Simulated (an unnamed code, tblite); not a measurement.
Removing and adding an electron: CoBr(CO)4 (CoC₄BrO₄). Charge 0, multiplicity 1. Geometry: PBE0-D4/def2-SVP. The unnamed code, gas phase; energy differences of separate SCF runs; the oxidised species was run as a doublet alone; the reduced species was run as a doublet alone.

Cartesian coordinates in Å:
```
Co 0.0623 -0.0656 -0.0194
Br 1.6887 -1.7523 -0.5444
C -1.1310 1.1697 0.3673
O -1.9015 1.9672 0.6172
C 1.4696 1.0849 -0.0380
O 2.3791 1.7647 -0.0620
C -0.2608 -1.0559 1.4701
O -0.4275 -1.7070 2.3856
C -0.7154 -0.5385 -1.5930
O -1.1636 -0.8673 -2.5833
```

The xTB rows come from tblite. HOMO above LUMO, or a gap near zero within one spin, warns that the state may not be the lowest or that an electron is smeared out.

| level | −HOMO (eV) | vertical IE (eV) | −LUMO (eV) | vertical EA (eV) | HOMO–LUMO gap (eV) | IE − EA (eV) |
| --- | --- | --- | --- | --- | --- | --- |
| GFN1-xTB | 11.97 | 15.15 | 9.33 | 6.31 | 2.64 | 8.83 |
| r2SCAN-D4/def2-TZVP | 6.48 | 8.99 | 3.96 | – | 2.53 | – |
| PBE0-D4/def2-SVP | 7.24 | – | 2.40 | 1.32 | 4.85 | – |
| PBE0-D4/def2-TZVP | 7.43 | 8.89 | 2.60 | – | 4.84 | – |

Question: Estimate the rows for GFN2-xTB, PBE-D4/def2-SVP, PBE-D4/def2-TZVP.

Answer: 
```
           level  −HOMO (eV)  vertical IE (eV)  −LUMO (eV)  vertical EA (eV)  HOMO–LUMO gap (eV)  IE − EA (eV)                                     remarks
        GFN2-xTB       10.99             13.74        8.57              6.03                2.42          7.70                                           –
 PBE-D4/def2-SVP        5.96                 –        3.78              1.09                2.18             –                HOMO above zero (-1 doublet)
PBE-D4/def2-TZVP        6.22              8.91        4.03                 –                2.19             –  gap within one spin near zero (+1 doublet)
```

   A HOMO above zero means that the electron is unbound at that level or that self-interaction error raises the level; the energy of removing that electron tells which. Raw xTB energy differences between charge states are shifted by several eV; the methods need an empirical correction for them. Sets without diffuse functions give affinities that are too small.

Wall times with 10 atoms in the input: PBE-D4/def2-SVP single point in the unnamed code (2 runs), 2.4 to 5 s each on 4 threads; PBE0-D4/def2-SVP single point in the unnamed code (2 runs), 4.4 to 9.5 s each on 4 threads; PBE-D4/def2-TZVP single point in the unnamed code (2 runs), 5.5 to 34 s each on 4 threads; r2SCAN-D4/def2-TZVP single point in the unnamed code (2 runs), 13 to 81 s each on 4 threads; PBE0-D4/def2-TZVP single point in the unnamed code (2 runs), 14 to 92 s each on 4 threads. They ran on Arm Neoverse V2. Each time covers all that its run computed. The hosts were shared, so the times are rough. The unnamed code was a development build.
